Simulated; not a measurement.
The dysprosium ion Dy3+, configuration [Kr] 4d10 4f9 5s2 5p5.75 6s0.25 (fractional occupations, a model configuration). Calculated with a radial shooting solver on a logarithmic mesh with Libxc functionals: Dirac Kohn-Sham, exchange-only PBE, spin-unpolarised, spherical densities, finite nucleus; open shells fill j = l - 1/2 first; Fermi nuclear charge, rms radius 5.2218 fm.

Spin-orbit splittings of the eigenvalues, e(l+1/2) - e(l-1/2), with zeta = 2 splitting/(2l+1) and mean radii in bohr:

shell  occ.  splitting (eV)  zeta (eV)  <r> j=l-1/2  <r> j=l+1/2
2p        6           800.2      533.5      0.07438      0.08143
3p        6           166.2      110.8       0.2238       0.2372
3d       10           36.28      14.51       0.2096       0.2138
4p        6           37.25      24.83       0.5398       0.5702
4d       10           6.766      2.706       0.6018       0.6126
4f        9          0.9455     0.2701       0.8002       0.8121
5p     5.75           5.189      3.459        1.416        1.507

Timing: the calculation behind this needed 0.13 s of wall time on one thread of Arm Neoverse V2. The host was shared, so the time is rough.
